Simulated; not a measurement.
Born–Oppenheimer molecular dynamics of B2FH5O2Si (11 atoms, charge 0, multiplicity 1). It starts from a relaxed structure.

The calculation used RKS B3LYP-D4/6-31G.

```
ensemble        : NVT, Langevin thermostat
time step       : 0.5 fs
steps asked     : 250
set temperature : 100 K
friction        : 0.001 /fs
seed            : 298793
```

Frames 2.5 fs apart, positions in Å, forces in eV/Å.

Velocities at 60.0 fs (Å/ps):

```
O -0.45 -0.86 -0.07
B -1.83 -0.17 -2.57
B -0.44 2.25 -1.09
F -3.45 -2.54 -2.82
Si 1.43 2.32 2.86
O 2.10 2.11 1.10
H -4.93 -1.72 -0.11
H -1.45 -2.17 -10.08
H -4.78 4.71 -7.70
H 0.71 3.57 0.99
H -8.63 -3.80 -1.83
```

```xyz
11
Properties=species:S:1:pos:R:3:forces:R:3 time_fs=60.0 energy_less_start_eV=0.068 T=60
O -1.244 -0.881 0.959 0.29 0.27 -0.23
B 0.098 -1.211 1.167 -0.66 0.58 -0.83
B 1.116 -0.319 0.099 -0.60 0.15 0.12
F 2.441 -0.623 0.003 0.49 -0.10 -0.04
Si 0.388 1.223 -1.066 0.07 0.16 -0.04
O -1.372 1.272 -0.978 0.33 -0.43 0.29
H -1.972 -1.307 1.435 -0.02 -0.24 0.27
H 0.345 -2.040 1.945 0.31 -0.54 0.61
H 0.961 2.534 -0.541 -0.09 -0.15 -0.06
H 0.869 1.098 -2.506 -0.21 -0.01 0.23
H -1.724 0.607 -0.334 0.09 0.30 -0.32
11
Properties=species:S:1:pos:R:3:forces:R:3 time_fs=62.5 energy_less_start_eV=0.047 T=77
O -1.245 -0.883 0.959 -0.31 0.08 0.02
B 0.091 -1.210 1.158 -0.35 0.17 -0.47
B 1.112 -0.312 0.097 -0.59 0.10 0.17
F 2.433 -0.629 -0.004 0.53 -0.10 -0.05
Si 0.392 1.229 -1.058 -0.08 0.10 -0.10
O -1.366 1.277 -0.975 0.26 -0.38 0.24
H -1.980 -1.317 1.440 0.40 -0.01 0.00
H 0.352 -2.061 1.937 0.18 -0.18 0.28
H 0.949 2.542 -0.561 -0.01 -0.01 0.04
H 0.865 1.107 -2.496 -0.17 -0.05 0.14
H -1.741 0.609 -0.349 0.15 0.27 -0.27
11
Properties=species:S:1:pos:R:3:forces:R:3 time_fs=65.0 energy_less_start_eV=0.040 T=81
O -1.247 -0.884 0.959 -0.34 0.12 -0.04
B 0.084 -1.208 1.147 0.10 -0.46 0.13
B 1.105 -0.305 0.094 -0.32 -0.02 0.18
F 2.427 -0.636 -0.012 0.35 -0.05 -0.03
Si 0.395 1.235 -1.051 -0.29 0.08 -0.01
O -1.359 1.280 -0.970 0.58 0.28 -0.35
H -1.968 -1.327 1.445 0.19 -0.07 0.08
H 0.371 -2.089 1.944 -0.06 0.46 -0.30
H 0.937 2.552 -0.578 0.06 0.11 0.13
H 0.848 1.113 -2.478 -0.05 -0.10 -0.11
H -1.752 0.623 -0.378 -0.21 -0.36 0.33
11
Properties=species:S:1:pos:R:3:forces:R:3 time_fs=67.5 energy_less_start_eV=0.041 T=79
O -1.249 -0.885 0.959 -0.19 0.23 -0.19
B 0.077 -1.208 1.135 0.43 -0.54 0.26
B 1.096 -0.298 0.094 0.06 -0.15 0.14
F 2.422 -0.643 -0.020 0.07 0.03 0.00
Si 0.398 1.241 -1.045 -0.38 0.16 0.08
O -1.351 1.283 -0.966 0.31 0.13 -0.18
H -1.944 -1.341 1.453 -0.22 -0.23 0.27
H 0.385 -2.094 1.935 -0.17 0.57 -0.43
H 0.930 2.568 -0.587 0.08 0.10 0.14
H 0.829 1.115 -2.467 0.05 -0.12 -0.27
H -1.772 0.621 -0.393 -0.02 -0.17 0.17
11
Properties=species:S:1:pos:R:3:forces:R:3 time_fs=70.0 energy_less_start_eV=0.030 T=86
O -1.253 -0.886 0.958 -0.59 -0.10 0.12
B 0.073 -1.211 1.125 0.43 -0.01 -0.12
B 1.087 -0.292 0.094 0.39 -0.27 0.07
F 2.418 -0.651 -0.028 -0.17 0.10 0.03
Si 0.401 1.248 -1.038 -0.28 0.28 -0.04
O -1.341 1.288 -0.963 -0.27 -0.36 0.27
H -1.929 -1.366 1.474 0.02 0.04 0.00
H 0.390 -2.069 1.903 -0.06 0.08 -0.01
H 0.927 2.590 -0.589 0.05 -0.04 0.09
H 0.814 1.110 -2.471 0.07 -0.09 -0.15
H -1.793 0.612 -0.400 0.42 0.37 -0.26
11
Properties=species:S:1:pos:R:3:forces:R:3 time_fs=72.5 energy_less_start_eV=0.047 T=77
O -1.258 -0.887 0.958 -0.72 -0.39 0.36
B 0.071 -1.213 1.114 0.18 0.71 -0.63
B 1.082 -0.286 0.094 0.56 -0.34 0.00
F 2.413 -0.659 -0.035 -0.29 0.15 0.05
Si 0.402 1.256 -1.032 -0.09 0.39 -0.31
O -1.333 1.291 -0.959 -0.13 0.05 -0.04
H -1.914 -1.388 1.496 0.16 0.26 -0.23
H 0.393 -2.036 1.873 0.16 -0.59 0.56
H 0.927 2.610 -0.585 0.00 -0.19 0.02
H 0.805 1.098 -2.485 0.05 -0.03 0.13
H -1.791 0.620 -0.422 0.12 -0.02 0.09
11
Properties=species:S:1:pos:R:3:forces:R:3 time_fs=75.0 energy_less_start_eV=0.051 T=79
O -1.267 -0.889 0.960 -0.16 -0.23 0.11
B 0.069 -1.212 1.100 0.12 0.58 -0.36
B 1.079 -0.283 0.094 0.60 -0.31 -0.13
F 2.406 -0.666 -0.043 -0.28 0.17 0.06
Si 0.404 1.265 -1.026 0.05 0.33 -0.51
O -1.325 1.294 -0.956 0.04 0.45 -0.31
H -1.891 -1.397 1.507 -0.28 0.02 0.05
H 0.407 -2.032 1.870 0.06 -0.43 0.38
H 0.927 2.618 -0.579 0.00 -0.18 -0.01
H 0.796 1.084 -2.493 0.04 0.03 0.33
H -1.784 0.625 -0.438 -0.20 -0.42 0.41
11
Properties=species:S:1:pos:R:3:forces:R:3 time_fs=77.5 energy_less_start_eV=0.049 T=78
O -1.276 -0.892 0.962 0.14 -0.18 -0.01
B 0.068 -1.208 1.083 0.17 -0.14 0.45
B 1.079 -0.282 0.094 0.52 -0.15 -0.30
F 2.399 -0.673 -0.051 -0.15 0.12 0.07
Si 0.406 1.274 -1.021 0.12 0.11 -0.48
O -1.318 1.298 -0.954 -0.54 -0.10 0.15
H -1.880 -1.406 1.519 -0.40 -0.07 0.14
H 0.423 -2.049 1.887 -0.22 0.23 -0.27
H 0.927 2.616 -0.572 0.06 -0.03 0.00
H 0.788 1.071 -2.484 0.09 0.07 0.27
H -1.786 0.613 -0.433 0.21 0.16 -0.02
11
Properties=species:S:1:pos:R:3:forces:R:3 time_fs=80.0 energy_less_start_eV=0.062 T=73
O -1.284 -0.896 0.964 -0.08 -0.47 0.28
B 0.067 -1.203 1.070 -0.04 -0.51 0.87
B 1.082 -0.282 0.091 0.25 0.05 -0.40
F 2.391 -0.680 -0.058 0.12 0.04 0.05
Si 0.408 1.283 -1.017 0.14 -0.10 -0.24
O -1.312 1.302 -0.952 -0.76 -0.30 0.32
H -1.893 -1.417 1.536 0.07 0.26 -0.24
H 0.427 -2.054 1.888 -0.29 0.46 -0.51
H 0.931 2.611 -0.567 0.11 0.14 0.03
H 0.785 1.061 -2.460 0.18 0.07 -0.01
H -1.775 0.610 -0.424 0.31 0.36 -0.16
11
Properties=species:S:1:pos:R:3:forces:R:3 time_fs=82.5 energy_less_start_eV=0.054 T=74
O -1.294 -0.902 0.967 0.15 -0.32 0.14
B 0.067 -1.201 1.060 -0.48 -0.24 0.65
B 1.087 -0.284 0.087 -0.17 0.22 -0.40
F 2.384 -0.688 -0.065 0.45 -0.05 0.01
Si 0.410 1.291 -1.014 0.18 -0.13 0.03
O -1.310 1.306 -0.948 -0.29 0.29 -0.13
H -1.906 -1.413 1.541 0.13 0.20 -0.21
H 0.416 -2.033 1.862 -0.09 0.07 -0.14
H 0.940 2.615 -0.559 0.10 0.16 0.02
H 0.792 1.054 -2.436 0.23 0.07 -0.29
H -1.751 0.626 -0.422 -0.20 -0.27 0.32
11
Properties=species:S:1:pos:R:3:forces:R:3 time_fs=85.0 energy_less_start_eV=0.063 T=65
O -1.302 -0.909 0.971 0.62 0.15 -0.34
B 0.064 -1.200 1.054 -0.83 0.30 0.10
B 1.091 -0.284 0.082 -0.52 0.30 -0.33
F 2.379 -0.695 -0.071 0.67 -0.12 -0.02
Si 0.413 1.299 -1.010 0.32 -0.07 0.04
O -1.308 1.311 -0.945 -0.32 0.16 -0.03
H -1.915 -1.401 1.537 -0.20 -0.16 0.17
H 0.401 -2.011 1.828 0.21 -0.56 0.47
H 0.955 2.625 -0.552 0.03 0.05 -0.03
H 0.812 1.052 -2.429 0.17 0.11 -0.26
H -1.737 0.630 -0.402 -0.15 -0.15 0.22
11
Properties=species:S:1:pos:R:3:forces:R:3 time_fs=87.5 energy_less_start_eV=0.058 T=72
O -1.309 -0.914 0.974 0.41 0.20 -0.30
B 0.056 -1.198 1.050 -0.68 0.15 0.16
B 1.093 -0.282 0.074 -0.70 0.26 -0.20
F 2.375 -0.703 -0.078 0.72 -0.14 -0.04
Si 0.417 1.306 -1.007 0.46 0.00 -0.18
O -1.309 1.316 -0.942 -0.61 -0.41 0.44
H -1.935 -1.397 1.540 -0.01 -0.10 0.07
H 0.398 -2.017 1.819 0.19 -0.46 0.40
H 0.969 2.638 -0.547 -0.05 -0.07 -0.07
H 0.840 1.054 -2.436 0.04 0.16 0.00
H -1.731 0.626 -0.371 0.22 0.41 -0.27
```

Of the whole run (125 fs, mean temperature of the second half 76 K): The mean temperature of the second half is 24 % below the set value. A run of 0.12 ps of so small a system gives no equilibrium averages. Limits of this set-up: no polarisation functions.

Run time: 9 min on 1 thread of Arm Neoverse V2 (shared host), peak memory 0.13 GiB.
